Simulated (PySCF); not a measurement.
**Ionisation energy of Mt¹⁰³⁺ by level of theory**

Mt¹⁰³⁺ [He] 2s2 2p2 (3P) → Mt¹⁰⁴⁺ [He] 2s2 2p1 (2P), as a difference of total energies. All numbers are calculated (PySCF 2.14, scalar relativity by spin-free X2C-1e, in an uncontracted even-tempered set (17 s from 110 bohr⁻², ratio 2.2; 14 p from 140 bohr⁻², ratio 2.2; 5 d from 500 bohr⁻², ratio 2.4; 5 f from 760 bohr⁻², ratio 2.4; 4 g from 1100 bohr⁻², ratio 2.4)). Correlated levels: nothing frozen; virtual orbitals above 40 to 60 times the deepest correlated orbital energy dropped. The calculations carry no spin-orbit coupling.

| method | ionisation energy (eV) |
| --- | --- |
| UHF | 41526.2 |
| LDA | 41511.5 |
| PBE | 41523.4 |
| PBE0 | 41524.4 |
| r2SCAN | 41534.5 |
| TPSS | 41524.7 |
| revPBE | 41522.5 |
| MP2 (all electrons) | 41527.0 |
| SCS-MP2 (all electrons) | 41526.7 |

Spin-orbit coupling is strong in these open shells (close to jj coupling). The scalar numbers leave it out and a first-order estimate fails, so it can dominate the gap to the real levels.

For this ion Breit and QED terms and the two-electron picture change, all absent here, outweigh the differences among the correlated methods.

For comparison: 48500 ± 500 eV (theoretical estimate listed by NIST; NIST Atomic Spectra Database, ionization energies).
